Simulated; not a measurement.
Compare A (`C[Si](F)(F)F`) with its isomer B (`FC[SiH](F)F`).

Computed with an electronic-structure code on PBE0-D4/def2-TZVP structures; ΔE is electronic, products minus reactants. CBS: MP2 limit from def2 TZ/QZ plus the TZ coupled-cluster correction, frozen cores. Functionals use def2-TZVPP. Each species was taken in one conformer, which may not be the lowest.

Problem. Which isomer does CCSD(T)/CBS put lower? Give the gap. (An estimate is asked.)

Solution. The program gave: A, by 70.0 kcal/mol.

Problem. Give E(B) − E(A) in kcal/mol with PBE-D4, BLYP-D4, CCSD(T)/def2-TZVPP, CCSD(T)/def2-SVP, HF/def2-TZVPP, ωB97M-V, LDA (SPW92). (Best estimate.)

Solution. The program gave: PBE-D4 65.0, BLYP-D4 64.8, CCSD(T)/def2-TZVPP 69.4, CCSD(T)/def2-SVP 63.7, HF/def2-TZVPP 68.9, ωB97M-V 68.3, LDA (SPW92) 67.1. None reverses the order clearly.

Problem. Does the order hold for the free energy at 298.15 K (harmonic terms from PBE0-D4)? (Estimate.)

Solution. Computed: Yes: G(B) − G(A) = +67.9 kcal/mol, for one conformer each.

Largest T1 diagnostic: 0.012.

Leaving LDA and LC-ωPBE aside and taking each functional with its dispersion term where it has one, the values, not all of them listed here, spread over 6.2 kcal/mol, from revPBE-D4 to r2SCAN0-D4. LDA lies +2.3 kcal/mol from PBE without D4. From PBE to PBE0 (25 % exact exchange), in def2-TZVPP and without D4, E(B) − E(A) moves by +2.3 kcal/mol.

Wall times of runs on species here (8 atoms): revPBE-D4/def2-TZVPP single point (2 runs), 1.3 to 2.3 s each; LC-wPBE/def2-TZVPP single point, 3 s; B97M-V/def2-TZVPP single point (2 runs), 4.7 to 11 s each; PBE0-D4/def2-TZVP vibrational analysis (2 runs), 71 s to 2.2 min each. They ran on 2 threads of Arm Neoverse V1 (where recorded). Some hosts were shared with other jobs. The program was a development build.
